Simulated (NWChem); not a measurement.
Species: GaNH$_{6}$O; SMILES of its parts N.[OH][GaH2]

```xyz
9

Ga    -0.5139     0.2752     0.0112
H     -1.4757     0.1558     1.2635
H     -0.9847     0.5487    -1.4821
O      1.1966     0.8671     0.4430
H      1.5055     1.5832    -0.1383
N      0.3581    -1.6921    -0.0508
H      0.3655    -2.1846    -0.9525
H      0.0765    -2.3531     0.6841
H      1.3139    -1.3482     0.1515
```
Atoms are numbered in this order, from 1.

Level: PBE-D3(BJ)/def2-SVP (NWChem), optimised geometry, unscaled harmonic frequencies. 

List the harmonic frequencies with IR intensities, and the thermochemistry.


```csv
frequency (cm⁻¹),IR intensity (km/mol)
111,58.3
182,6.6
196,15.9
333,25.9
364,6.3
487,34.9
579,12.3
612,77.1
630,71.1
675,172.3
730,128.4
787,90.5
1091,173.8
1548,19.9
1585,13.5
1865,227.5
1891,181.2
3331,26.8
3481,49.4
3534,34.0
3761,28.9
```

The zero-point energy is 39.7 kcal/mol. The thermal correction to the enthalpy at 298.15 K (with zero-point energy) comes out as 44.3 kcal/mol, the heat capacity Cv comes out as 21.9 cal/(mol K) and the entropy at 298.15 K and 1 atm (symmetry number 1) comes out as 77.6 cal/(mol K). The dipole moment comes out as 4.11 D.

Rigid rotor and harmonic oscillator.
